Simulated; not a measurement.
Input (PBE0/STO-3G):

Input:
```yaml
crystal:
  periodic: [false, false, false]
  atoms:
    - {symbol: V, position_ang: [0.06909198, 0.16973552, 0.13936616]}
    - {symbol: O, position_ang: [1.39307476, -0.53930008, -0.78789033]}
    - {symbol: O, position_ang: [-0.58678854, -0.86163692, 1.17060125]}
    - {symbol: O, position_ang: [-1.00492566, 0.91294738, -0.78338862]}
basis:
  gaussian:
    orbitals: STO-3G
hamiltonian:
  xc: {name: PBE0}
magnetization: {spin_polarized: true, initial_magnetization: 1}
```

End of the output:

```
integrals: 0.01 GiB planned
466 factors; integrals over basis functions are off by at most 5.8e-4 eV
mean field: 0.17 GiB planned
mean field evaluation 1: about -31448.3231 eV, gradient 5.7e1 eV
mean field evaluation 2: about -31105.6187 eV, gradient 2.3e2 eV
mean field evaluation 4: about -31464.4500 eV, gradient 2.3e1 eV
mean field evaluation 8: about -31468.0655 eV, gradient 4.7e-1 eV
mean field evaluation 16: about -31468.0555 eV, gradient 2.9e-3 eV
a density is far from that of the atoms, so the factors are made again for it
512 factors; integrals over basis functions are off by at most 2.5e-5 eV
mean field: 0.17 GiB planned
mean field evaluation 32: about -31468.0561 eV, gradient 2.3e-5 eV
mean field -31468.05610758 eV, -1156.4297321390 hartree, gradient 2.6e-5 eV, S^2 0.784323; 0 other end points of the search recorded, 0 dependent functions left out
reference -31468.05612211 eV, -1156.4297326732 hartree; 24, 23 occupied and 9, 10 virtual orbitals, 512 factors
Total energy: -31468.05612211 eV, -1156.4297326732 hartree
```

The spin state was set by rule; other spins were not relaxed.
